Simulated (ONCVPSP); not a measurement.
# PW91 ONCV dataset for palladium (Pd), fully relativistic all-electron reference.

The input file (ONCVPSP 4.0.1):

```
# ATOM AND REFERENCE CONFIGURATION
# atsym  z   nc   nv     iexc    psfile
  Pd 46.00    6    3  -109134      upf
#
#   n    l    f
    1    0    2.00
    2    0    2.00
    2    1    6.00
    3    0    2.00
    3    1    6.00
    3    2   10.00
    4    0    2.00
    4    1    6.00
    4    2   10.00
#
# PSEUDOPOTENTIAL AND OPTIMIZATION
# lmax
    2
#
#   l,   rc,      ep,       ncon, nbas, qcut
    0    1.30    0.00    4    8    9.10
    1    1.75    0.00    3    6    6.50
    2    2.00    0.00    4    9    8.00
#
# LOCAL POTENTIAL
# lloc, lpopt,  rc(5),   dvloc0
    4    2    1.20    1.00
#
# VANDERBILT-KLEINMAN-BYLANDER PROJECTORs
# l, nproj, debl
    0    2    0.90
    1    2    3.40
    2    2    0.90
#
# MODEL CORE CHARGE
# icmod, fcfact, rcfact
    0    0.00    0.00
#
# LOG DERIVATIVE ANALYSIS
# epsh1, epsh2, depsh
   -5.00    5.00    0.04
#
# OUTPUT GRID
# rlmax, drl
    6.00    0.01
#
# TEST CONFIGURATIONS
# ncnf
    4
# nvcnf
#   n    l    f
    3
    4    0    2.00
    4    1    6.00
    4    2    9.00
#
    3
    4    0    2.00
    4    1    6.00
    4    2    8.00
#
    3
    4    0    2.00
    4    1    6.00
    4    2    7.00
#
    3
    4    0    2.00
    4    1    5.00
    4    2   10.00
#
```

Command:

```bash
oncvpspr.x < Pd.dat > Pd.out
```

Output (shortened: citation, most of the input echo, consistency checks and plot data are left out):

```
ONCVPSP  (Optimized Norm-Conservinng Vanderbilt PSeudopotential)
relativistic version 4.0.1

#   n    l    f        energy (Ha)
    1    0    2.00    -8.8771455D+02
    2    0    2.00    -1.2957741D+02
    2    1    6.00    -1.1434042D+02    -1.2020107D+02
    3    0    2.00    -2.3359895D+01
    3    1    6.00    -1.8637108D+01    -1.9658565D+01
    3    2   10.00    -1.1876547D+01    -1.2080208D+01
    4    0    2.00    -3.1368687D+00
    4    1    6.00    -1.8324040D+00    -1.9955931D+00
    4    2   10.00    -1.4496763D-01    -1.6098700D-01

Reference configufation results
  iterations    34
  all-electron total energy (Ha)   -5.04774658D+03

Begin loop to  construct optimized pseudo wave functions
and semi-local pseudopoentials for all angular momenta

WARNING wellstate: negative energy specified for n= 5 l=  0
WARNING scattering state with energy  0.25000000
WARNING will be used for the first projector

   Wellstate for l =  0  n =  5 kap= -1
     eigenvalue =   0.2500
     asymptotic potential =   0.7500
     half-point radius =  2.5109

Calculating optimized projector #   1

 for l=   0

    Fraction of norm inside rc  0.865494
    Optimizing pswf for qcut=   9.09 a_B^-1,  ecut=  41.32 Ha
    Residual kinetic energy error=  1.38D-05 Ha

    Energy error per electron        Cutoff
         Ha          eV             Ha
         0.01000     0.27211       25.99
         0.00100     0.02721       32.48
         0.00010     0.00272       37.09
         0.00001     0.00027       45.95

Calculating optimized projector #   2

 for l=   0

    Fraction of norm inside rc  0.070792
    Optimizing pswf for qcut=   9.09 a_B^-1,  ecut=  41.32 Ha
    Residual kinetic energy error=  1.12D-05 Ha

    Energy error per electron        Cutoff
         Ha          eV             Ha
         0.01000     0.27211       23.21
         0.00100     0.02721       30.88
         0.00010     0.00272       36.49
         0.00001     0.00027       42.83

   Wellstate for l =  1  n =  6 kap= -2
     eigenvalue =   1.5676
     asymptotic potential =   2.0676
     half-point radius =  3.7205

Calculating optimized projector #   1

 for l=   1

    Fraction of norm inside rc  0.947626
    Optimizing pswf for qcut=   6.50 a_B^-1,  ecut=  21.14 Ha
    Residual kinetic energy error=  1.18D-05 Ha

    Energy error per electron        Cutoff
         Ha          eV             Ha
         0.01000     0.27211       13.12
         0.00100     0.02721       16.31
         0.00010     0.00272       18.94
         0.00001     0.00027       22.30

Calculating optimized projector #   2

 for l=   1

    Fraction of norm inside rc  0.112885
    Optimizing pswf for qcut=   6.50 a_B^-1,  ecut=  21.14 Ha
    Residual kinetic energy error=  6.47D-06 Ha

    Energy error per electron        Cutoff
         Ha          eV             Ha
         0.01000     0.27211       11.89
         0.00100     0.02721       15.52
         0.00010     0.00272       18.37
         0.00001     0.00027       20.69

   Wellstate for l =  1  n =  6 kap=  1
     eigenvalue =   1.4044

Calculating optimized projector #   1

 for l=   1

    Fraction of norm inside rc  0.957387
    Optimizing pswf for qcut=   6.50 a_B^-1,  ecut=  21.14 Ha
    Residual kinetic energy error=  2.03D-05 Ha

    Energy error per electron        Cutoff
         Ha          eV             Ha
         0.01000     0.27211       13.60
         0.00100     0.02721       16.78
         0.00010     0.00272       19.41
         0.00001     0.00027       26.68

Calculating optimized projector #   2

 for l=   1

    Fraction of norm inside rc  0.121241
    Optimizing pswf for qcut=   6.50 a_B^-1,  ecut=  21.14 Ha
    Residual kinetic energy error=  1.55D-05 Ha

    Energy error per electron        Cutoff
         Ha          eV             Ha
         0.01000     0.27211       12.56
         0.00100     0.02721       16.17
         0.00010     0.00272       19.07
         0.00001     0.00027       22.59

   Wellstate for l =  2  n =  5 kap= -3
     eigenvalue =   0.7550
     asymptotic potential =   1.2550
     half-point radius =  3.8989

Calculating optimized projector #   1

 for l=   2

    Fraction of norm inside rc  0.761890
    Optimizing pswf for qcut=   8.00 a_B^-1,  ecut=  31.98 Ha
    Residual kinetic energy error=  4.13D-07 Ha

    Energy error per electron        Cutoff
         Ha          eV             Ha
         0.01000     0.27211       17.92
         0.00100     0.02721       22.24
         0.00010     0.00272       25.71
         0.00001     0.00027       28.59

Calculating optimized projector #   2

 for l=   2

    Fraction of norm inside rc  0.148288
    Optimizing pswf for qcut=   8.00 a_B^-1,  ecut=  31.98 Ha
    Residual kinetic energy error=  5.71D-07 Ha

    Energy error per electron        Cutoff
         Ha          eV             Ha
         0.01000     0.27211       16.93
         0.00100     0.02721       21.89
         0.00010     0.00272       25.74
         0.00001     0.00027       28.83

   Wellstate for l =  2  n =  5 kap=  2
     eigenvalue =   0.7390

Calculating optimized projector #   1

 for l=   2

    Fraction of norm inside rc  0.776287
    Optimizing pswf for qcut=   8.00 a_B^-1,  ecut=  31.98 Ha
    Residual kinetic energy error=  4.43D-07 Ha

    Energy error per electron        Cutoff
         Ha          eV             Ha
         0.01000     0.27211       18.09
         0.00100     0.02721       22.37
         0.00010     0.00272       25.81
         0.00001     0.00027       28.67

Calculating optimized projector #   2

 for l=   2

    Fraction of norm inside rc  0.145364
    Optimizing pswf for qcut=   8.00 a_B^-1,  ecut=  31.98 Ha
    Residual kinetic energy error=  6.15D-07 Ha

    Energy error per electron        Cutoff
         Ha          eV             Ha
         0.01000     0.27211       17.04
         0.00100     0.02721       21.98
         0.00010     0.00272       25.82
         0.00001     0.00027       28.90

Construct Vanderbilt / Kleinmman-Bylander projectors

B matrix Hermiticity error, ll=  0  kap= -1
   1   2    5.8397D-04

  Orthonormal projector coefficients  1.2946E+01 -6.7086E-01

B matrix Hermiticity error, ll=  1  kap= -2
   1   2   -4.1624D-04

  Orthonormal projector coefficients  1.0825E+00 -5.0867E-01

B matrix Hermiticity error, ll=  1  kap=  1
   1   2   -4.4760D-04

  Orthonormal projector coefficients  1.0619E+00 -7.4971E-01

B matrix Hermiticity error, ll=  2  kap= -3
   1   2    9.5492D-05

  Orthonormal projector coefficients -1.9005E+00 -3.3537E-01

B matrix Hermiticity error, ll=  2  kap=  2
   1   2    9.7552D-05

  Orthonormal projector coefficients -1.9743E+00 -3.5711E-01

 Orthonormal scalar projector coefficients, l =  1
  1.0657E+00 -5.8343E-01  5.0631E-03 -6.7614E-04

 Orthonormal spin-orbit projector coefficients, l =  1
  2.4590E-01 -1.3109E-01  6.3772E-02 -4.1416E-03

 Orthonormal scalar projector coefficients, l =  2
 -1.9300E+00 -3.4402E-01 -5.5736E-05 -7.1189E-06

 Orthonormal spin-orbit projector coefficients, l =  2
  3.0093E-02  9.7389E-03 -1.2985E-03 -3.0766E-04

Pseudoatom total energy -127.146868

Diagnostic tests using Vanderbilt-Kleinman-Bylander pseudopotentials
  relativistic with J = L +/- 1/2 projectors

   l  kap   rcore       rmatch      e in        delta e    norm test   slope test

   0  -1   1.3039606   1.3435517  -3.1368687  -0.0000105   1.0002190   1.0002238
   0  -1   1.3039606   1.3435517   0.2500000   0.0000207   1.0004334   1.0004334

   1  -2   1.7585856   1.8119801  -1.8324040  -0.0000077   1.0001570   1.0001540
   1   1   1.7585856   1.8119801  -1.9955931  -0.0000076   1.0001482   1.0001368
   1  -2   1.7585856   1.8119801   1.5675960   0.0000704   1.0001651   1.0001651
   1   1   1.7585856   1.8119801   1.5453178   0.0000639   1.0001722   1.0001722

   2  -3   2.0059453   2.0668502  -0.1449676  -0.0000030   1.0000862   1.0000975
   2   2   2.0059453   2.0668502  -0.1609870  -0.0000003   1.0000934   1.0000860
   2  -3   2.0059453   2.0668502   0.7550324   0.0000011   1.0002041   1.0002041
   2   2   2.0059453   2.0668502   0.7490944   0.0000021   1.0002035   1.0002035

Diagnostic tests using Vanderbilt-Kleinman-Bylander pseudopotentials
  relativistic with scalar and spin-orbit non-local projectors

   l  kap   rcore       rmatch      e in        delta e    norm test   slope test

   0  -1   1.3039606   1.3435517  -3.1368687  -0.0000105   1.0002190   1.0002238
   0  -1   1.3039606   1.3435517   0.2500000   0.0000207   1.0004334   1.0004334

   1  -2   1.7585856   1.8119801  -1.8324040  -0.0000044   1.0001474   1.0001456
   1   1   1.7585856   1.8119801  -1.9955931  -0.0000034   1.0001366   1.0001266
   1  -2   1.7585856   1.8119801   1.5675960   0.0001506   1.0001673   1.0001673
   1   1   1.7585856   1.8119801   1.5453178   0.0001414   1.0001753   1.0001753

   2  -3   2.0059453   2.0668502  -0.1449676  -0.0000029   1.0000861   1.0000977
   2   2   2.0059453   2.0668502  -0.1609870  -0.0000002   1.0000932   1.0000862
   2  -3   2.0059453   2.0668502   0.7550324   0.0000017   1.0002038   1.0002038
   2   2   2.0059453   2.0668502   0.7490944   0.0000028   1.0002032   1.0002032

Ghost test for J = L + 1/2

 Testing for bound ghosts
   n   l    E NL Schr. Eq   E Basis Diag.   E Cutoff

   1   0       -3.136879       -3.136870    154.94

   2   1       -1.832412       -1.832390     50.67

   3   2       -0.144971       -0.143553    110.24

 Testing for highly-localized positive-energy ghosts
       l    <radius>/rc     E Basis Diag.   E Cutoff

Ghost test for J = L - 1/2

 Testing for bound ghosts
   n   l    E NL Schr. Eq   E Basis Diag.   E Cutoff

   1   0       -3.136879       -3.136870    154.94

   2   1       -1.995601       -1.995573     50.67

   3   2       -0.160987       -0.159818    110.24

 Testing for highly-localized positive-energy ghosts
       l    <radius>/rc     E Basis Diag.   E Cutoff

Test configuration 0

   n   l kap    f        eae           eps        diff
   1   0  -1  2.0000 -887.71454838
   2   0  -1  2.0000 -129.57740747
   2   1  -2  4.0000 -114.34041735
   2   1   1  2.0000 -120.20107431
   3   0  -1  2.0000  -23.35989468
   3   1  -2  4.0000  -18.63710781
   3   1   1  2.0000  -19.65856501
   3   2  -3  6.0000  -11.87654737
   3   2   2  4.0000  -12.08020846
   4   0  -1  2.0000   -3.13686872   -3.13687924   -1.05E-05
   4   1  -2  4.0000   -1.83240400   -1.83241171   -7.71E-06
   4   1   1  2.0000   -1.99559315   -1.99560075   -7.60E-06
   4   2  -3  6.0000   -0.14496763   -0.14497063   -2.99E-06
   4   2   2  4.0000   -0.16098700   -0.16098733   -3.32E-07

    Total energies and differences
      AE_ref= -5.04774658E+03  AE_tst= -5.04774658E+03  dif=  0.00E+00
      PS_ref= -1.27146868E+02  PS_tst= -1.27146868E+02  dif=  2.37E-12
      PSP excitation error= -2.37E-12

Test configuration 1

   n   l kap    f        eae           eps        diff
   1   0  -1  2.0000 -888.13132896
   2   0  -1  2.0000 -129.99634966
   2   1  -2  4.0000 -114.75916767
   2   1   1  2.0000 -120.61975862
   3   0  -1  2.0000  -23.77926261
   3   1  -2  4.0000  -19.05648588
   3   1   1  2.0000  -20.07791874
   3   2  -3  6.0000  -12.29600718
   3   2   2  4.0000  -12.49966224
   4   0  -1  2.0000   -3.55413795   -3.55376781    3.70E-04
   4   1  -2  4.0000   -2.24630905   -2.24605121    2.58E-04
   4   1   1  2.0000   -2.41048718   -2.41016112    3.26E-04
   4   2  -3  5.4000   -0.53278534   -0.53269083    9.45E-05
   4   2   2  3.6000   -0.55045280   -0.55033716    1.16E-04

    Total energies and differences
      AE_ref= -5.04774658E+03  AE_tst= -5.04740886E+03  dif=  3.38E-01
      PS_ref= -1.27146868E+02  PS_tst= -1.26809179E+02  dif=  3.38E-01
      PSP excitation error=  2.76E-05

Test configuration 2

   n   l kap    f        eae           eps        diff
   1   0  -1  2.0000 -888.64810817
   2   0  -1  2.0000 -130.51740354
   2   1  -2  4.0000 -115.27994729
   2   1   1  2.0000 -121.14043505
   3   0  -1  2.0000  -24.29804902
   3   1  -2  4.0000  -19.57524732
   3   1   1  2.0000  -20.59676493
   3   2  -3  6.0000  -12.81527789
   3   2   2  4.0000  -13.01896662
   4   0  -1  2.0000   -4.06118445   -4.05985218    1.33E-03
   4   1  -2  4.0000   -2.74646316   -2.74561652    8.47E-04
   4   1   1  2.0000   -2.91266653   -2.91155075    1.12E-03
   4   2  -3  4.8000   -0.99918263   -0.99843911    7.44E-04
   4   2   2  3.2000   -1.01858837   -1.01776625    8.22E-04

    Total energies and differences
      AE_ref= -5.04774658E+03  AE_tst= -5.04664097E+03  dif=  1.11E+00
      PS_ref= -1.27146868E+02  PS_tst= -1.26041653E+02  dif=  1.11E+00
      PSP excitation error=  3.94E-04

Test configuration 3

psatom_r: WARNING lschvkbb convergence error n,l,kap,iter=   3   2  -3

ea(ii),et,emin,emax -1.449706E-01 -1.594677E-01 -1.594677E-01 -1.594677E-01
run_config_r: WARNING for fully non-local PS atom,
 WARNING no output for configuration 4

Test configuration 4

   n   l kap    f        eae           eps        diff
   1   0  -1  2.0000 -888.27385697
   2   0  -1  2.0000 -130.09343629
   2   1  -2  4.0000 -114.86016016
   2   1   1  2.0000 -120.72209603
   3   0  -1  2.0000  -23.87062379
   3   1  -2  4.0000  -19.14784835
   3   1   1  2.0000  -20.16964020
   3   2  -3  6.0000  -12.38546725
   3   2   2  4.0000  -12.58920176
   4   0  -1  2.0000   -3.60684232   -3.61380635   -6.96E-03
   4   1  -2  3.3333   -2.29261123   -2.29854996   -5.94E-03
   4   1   1  1.6667   -2.45875605   -2.46485185   -6.10E-03
   4   2  -3  6.0000   -0.56242796   -0.56227840    1.50E-04
   4   2   2  4.0000   -0.58081392   -0.58064024    1.74E-04

    Total energies and differences
      AE_ref= -5.04774658E+03  AE_tst= -5.04563906E+03  dif=  2.11E+00
      PS_ref= -1.27146868E+02  PS_tst= -1.25036403E+02  dif=  2.11E+00
      PSP excitation error= -2.95E-03
```

The run took about 4.7 s on one core of a shared server CPU.
